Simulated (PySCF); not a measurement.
Level of theory: PySCF, delta-SCF UKS SCAN, pcX-2 on the ionised atom, pcseg-1 elsewhere, spin-free X2C. Geometries: PBE0-D3(BJ)/def2-SVP; isolated species, one conformer each. Values against the vacuum level.

Question: Order these sites by rising C 1s binding energy.
A. C1 in `[CH3:1][O:2][GaH:3][CH3:4]`
B. C1 in `[CH3:1][Si:2]([CH3:3])([Cl:4])[Si:5]([CH3:6])([Cl:7])[Cl:8]`
C. C5 in `[N:1]#[C:2][c:3]1[cH:4][cH:5][cH:6][o:7]1`
D. C2 in `[N:1]#[C:2][c:3]1[cH:4][cH:5][o:6][cH:7]1`

Answer: B (290.55 eV), C (291.30 eV), A (291.85 eV), D (292.39 eV).

The highest is bonded to N (triple bond) and C, the lowest to 3 H and Si; the range is 1.84 eV.

---

Theory: delta-SCF UKS SCAN, pcX-2 on the ionised atom, pcseg-1 elsewhere, spin-free X2C in PySCF. Geometries: PBE0-D3(BJ)/def2-SVP; isolated species, one conformer each. Values against the vacuum level.

Question: Rank by computed C 1s binding energy, lowest first.
A. Carbon in `C[Se+](C)C`
B. C2 in `[O:1]=[c:2]1[cH:3][cH:4][s:5][cH:6][cH:7]1`
C. C2 in `[F:1][CH:2]([F:3])[CH:4]=[S:5]`
D. C2 in `[CH3:1][C:2]#[N+:3][CH3:4]`

Answer: B (292.79 eV), C (296.24 eV), A (296.51 eV), D (299.92 eV).

From the lowest up, the atoms are bonded to: O (double bond) and 2 C (aromatic in the SMILES) (292.79); 2 F, C and H (296.24); Se and 3 H in a species of charge +1 (296.51); N (triple bond) and C in a species of charge +1 (299.92).

Cost: 8 timed runs behind this (inputs of 7 to 17 atoms) took 6.5 s to 2.2 min of wall time each (median 31 s), on one thread of Arm Neoverse V1 (where recorded). Some hosts were shared with other jobs.
